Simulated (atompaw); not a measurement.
# Cutoff test, caesium, PAW (atompaw)

```json
{"Element": "Cs (Z = 55)", "Generator": "atompaw 4.2.0.5", "Type": "PAW", "Functional": "PBE", "Relativity": "scalar-relativistic", "Frozen core": "[Kr] 4d10", "Valence charge": "9", "Reference configuration": "5s2 5p6 5d1 6s0 6p0", "Partial waves": "5s (bound): rc 2.40 bohr; 6s (bound, empty): rc 3.00 bohr; 5p (bound): rc 2.75 bohr; 6p (bound, empty): rc 3.00 bohr; 5d (bound): rc 3.00 bohr; 5d channel at 0.6 Ry: rc 3.00 bohr", "Local potential": "troulliermartins scheme with l = 3 at -0.5 Ry, radius 2.05 bohr", "Core correction": "smooth core density matched at 1.60 bohr", "Augmentation charge": "sinc compensation charge, radius 2.30 bohr; PAW radius 3.00 bohr; waves and projectors: custom polynom vanderbiltortho"}
```

The pseudo-atom Hamiltonian at the reference potential is diagonalised in spherical Bessel functions j_l(qr) that vanish at 20 bohr, with q² up to the cutoff. All-electron valence levels (Ry): 5s -1.9752, 6s -0.1630, 5p -1.0060, 6p -0.0693, 5d -0.0424.

How do the lowest levels (Ry) of each channel move with the cutoff, and are there ghosts?

| cutoff (Ry) | s #1 | s #2 | s #3 | s #4 | p #1 | p #2 | p #3 | p #4 | d #1 | f #1 | Σ f·Δε (mRy) |
| --- | --- | --- | --- | --- | --- | --- | --- | --- | --- | --- | --- |
| 8 | -1.9752 | -0.1629 | -0.0129 | 0.1188 | -1.0043 | -0.0683 | 0.0379 | 0.1858 | -0.0415 | 0.0518 | 10.4 |
| 10 | -1.9752 | -0.1629 | -0.0129 | 0.1188 | -1.0057 | -0.0683 | 0.0379 | 0.1858 | -0.0415 | 0.0518 | 1.8 |
| 12 | -1.9752 | -0.1629 | -0.0129 | 0.1188 | -1.0057 | -0.0683 | 0.0379 | 0.1858 | -0.0415 | 0.0518 | 1.6 |
| 15 | -1.9752 | -0.3478 | -0.1629 | -0.0128 | -1.0059 | -0.0683 | 0.0379 | 0.1858 | -0.0416 | 0.0518 | 0.6 |
| 18 | -2.7376 | -1.9752 | -0.1629 | -0.0128 | -1.0059 | -0.0684 | 0.0379 | 0.1858 | -0.0416 | 0.0518 | 0.2 |
| 21 | -4.0566 | -1.9752 | -0.1629 | -0.0128 | -1.0060 | -0.0684 | 0.0379 | 0.1858 | -0.0416 | 0.0518 | 0.1 |
| 400 | -7.7349 | -1.9752 | -0.1629 | -0.0128 | -1.0060 | -0.6632 | -0.0684 | 0.0379 | -0.0416 | 0.0517 | 0.0 |

Result: ghost states, extra bound levels that the all-electron valence spectrum of the same l lacks: s at -105.2 eV, p at -9.0 eV (a true bound ghost makes a file unfit for plane-wave use); 10 mRy is reached at 10 Ry and 1 mRy at 15 Ry.

Time and hardware: the atompaw run behind this took 28 s of wall time on one thread (processor not recorded).
